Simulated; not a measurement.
`B[N]([GeH3])CC` → `B[N](C)[GeH3]` + `[CH2]` (triplet)  (formal loss of a carbene)

Isolated molecules relaxed with PBE0-D4/def2-TZVP; ΔE leaves out vibrations. CBS: MP2 limit from def2 TZ/QZ plus the TZ coupled-cluster correction, frozen cores. This one scheme is used for every species. DFT in def2-TZVPP. Triplets are unrestricted, without spin–orbit coupling. For Ge outer-core shells are correlated without core-valence functions, which leaves a few kJ/mol of doubt a bond. Scalar relativity is left out up to krypton. Each species was taken in one conformer, which may not be the lowest.

`B[N]([GeH3])CC`:

Cartesian coordinates in Å:
```
B -0.713 0.205 -1.839
N -0.163 -0.204 -0.631
Ge -0.965 -1.559 0.368
C 1.041 0.404 -0.076
C 0.777 1.212 1.181
H -0.179 1.084 -2.460
H -1.710 -0.324 -2.246
H -1.822 -0.965 1.499
H 0.175 -2.393 0.983
H -1.827 -2.392 -0.582
H 1.779 -0.378 0.140
H 1.473 1.047 -0.847
H 1.702 1.665 1.544
H 0.376 0.591 1.986
H 0.057 2.009 0.981
```

`B[N](C)[GeH3]`:

Cartesian coordinates in Å:
```
B -0.782 -0.313 1.429
N -0.223 -0.078 0.179
C -0.965 -0.250 -1.058
Ge 1.541 0.481 -0.021
H -0.117 -0.153 2.413
H -1.926 -0.673 1.500
H -1.981 -0.578 -0.835
H -0.496 -0.998 -1.705
H -1.023 0.688 -1.622
H 2.276 -0.559 -0.886
H 2.165 0.605 1.369
H 1.532 1.829 -0.765
```

`[CH2]` (triplet):

```xyz
3

C    -0.032   -0.260   -0.087
H    -0.930    0.142    0.356
H     0.962    0.118   -0.269
```

| level | ΔE (eV) | difference from CCSD(T)/CBS |
| --- | --- | --- |
| LDA (SPW92) | 5.34 | 0.75 |
| PBE-D4 | 4.63 | 0.04 |
| BLYP-D4 | 4.49 | -0.10 |
| PBE0-D4 | 4.55 | -0.04 |
| CAM-B3LYP-D4 | 4.54 | -0.05 |
| r2SCAN | 4.31 | -0.28 |
| PBE0 | 4.48 | -0.11 |
| r2SCAN0 | 4.28 | -0.31 |
| HF/def2-SVP | 3.10 | -1.49 |
| CCSD/def2-SVP | 4.34 | -0.25 |
| HF/def2-TZVPP | 3.02 | -1.57 |
| MP2/def2-TZVPP | 4.62 | 0.03 |
| CCSD/def2-TZVPP | 4.36 | -0.23 |
| CCSD(T)/def2-TZVPP | 4.48 | -0.11 |
| HF/def2-QZVPP | 3.02 | -1.57 |
| MP2/CBS(def2) | 4.73 | 0.14 |
| CCSD(T)/CBS | 4.59 | 0 |

Largest T1 diagnostic among the species: 0.013.

From PBE to PBE0 (25 % exact exchange), in def2-TZVPP and without D4, ΔE moves by −0.07 eV. Leaving LDA and LC-ωPBE aside and taking each functional with its dispersion term where it has one, the values, not all of them listed here, spread over 0.38 eV, from r2SCAN0-D4 to ωB97X-V. LDA lies +0.80 eV from PBE without D4.

CCSD(T)/CBS has its own doubt, a few kJ/mol and more with outer-core shells, so smaller differences from it don't rank the levels.

Wall times of runs on species here (3 to 15 atoms): BLYP-D4/def2-TZVPP single point (3 runs), 0.45 to 6.5 s each on 2 threads, plus one NVIDIA H100 GPU for one of the runs; PBE0-D4/def2-TZVPP single point (3 runs), 0.5 to 5.5 s each on 2 threads, plus one NVIDIA H100 GPU for one of the runs; MP2/def2-QZVPP single point (2 runs), 4 to 8 s each on one NVIDIA H100 GPU, with 2 threads; PBE0-D4/def2-TZVP vibrational analysis (3 runs), 1.9 s to 2.6 min each on 2 threads, plus one NVIDIA H100 GPU for 2 of the runs. The processor was AMD EPYC 7R13. The hosts and some GPUs were shared with other jobs. The program was a development build.
